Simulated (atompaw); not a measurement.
**Scattering properties, PAW (atompaw) potential for nitrogen (N)**

atompaw 4.2.0.5 input, output lines left out:

```
N 7
GGA-PBESOL scalarrelativistic loggrid 1500 logderivrange -3 5 201
2 2 0 0 0 0
2 0 1.75
2 1 3.25
0 0 0
c
v
v
1
1.20 1.20 1.00 0.80
y
3.4
n
y
2.65
n
custom rrkj gramschmidtortho sinc
2 0 troulliermartins
1.20
1.05
1.20
1.20
```

The phase is arctan(r·u′/u) with u = r·R(r), unwrapped; energies in Ry, scanned from -3 to 5 Ry. A pole is an energy at which the radial function vanishes at the test radius. The pseudo phase is shifted by a multiple of π to meet the all-electron one at the reference energy, and phase errors are pseudo minus all-electron; the curves can meet again beyond the range given. Levels narrower than the energy grid can be missing from the lists of poles.

| channel | radius (bohr) | reference energy (Ry) | poles, all-electron | poles, pseudo | unbroken range about the reference energy with phases within 0.05 rad | phase error 1 Ry above the reference energy (rad) |
| --- | --- | --- | --- | --- | --- | --- |
| s | 1.21 | -1.37 | 4.45 | 4.45 | the whole range | -0.000 |
| p | 1.21 | -0.53 | 3.61 | 3.61 | the whole range | +0.000 |

Phases in the p channel:

| E (Ry) | all-electron | pseudo |
| --- | --- | --- |
| -3.00 | 0.922 | 0.922 |
| -2.76 | 0.877 | 0.877 |
| -2.52 | 0.823 | 0.823 |
| -2.28 | 0.759 | 0.759 |
| -2.04 | 0.682 | 0.682 |
| -1.80 | 0.588 | 0.588 |
| -1.56 | 0.473 | 0.473 |
| -1.32 | 0.332 | 0.332 |
| -1.08 | 0.165 | 0.165 |
| -0.84 | -0.028 | -0.028 |
| -0.60 | -0.235 | -0.235 |
| -0.36 | -0.440 | -0.440 |
| -0.12 | -0.628 | -0.628 |
| 0.12 | -0.790 | -0.790 |
| 0.36 | -0.926 | -0.926 |
| 0.60 | -1.037 | -1.037 |
| 0.84 | -1.128 | -1.128 |
| 1.08 | -1.204 | -1.204 |
| 1.32 | -1.266 | -1.266 |
| 1.56 | -1.319 | -1.319 |
| 1.80 | -1.364 | -1.364 |
| 2.04 | -1.403 | -1.403 |
| 2.28 | -1.437 | -1.437 |
| 2.52 | -1.467 | -1.467 |
| 2.76 | -1.494 | -1.494 |
| 3.00 | -1.518 | -1.518 |
| 3.24 | -1.540 | -1.540 |
| 3.48 | -1.560 | -1.560 |
| 3.72 | -1.579 | -1.579 |
| 3.96 | -1.597 | -1.597 |
| 4.20 | -1.613 | -1.613 |
| 4.44 | -1.629 | -1.629 |
| 4.68 | -1.644 | -1.645 |
| 4.92 | -1.659 | -1.659 |

Timing: the atompaw run behind this took 1.4 s (wall time) on one thread (processor not recorded).
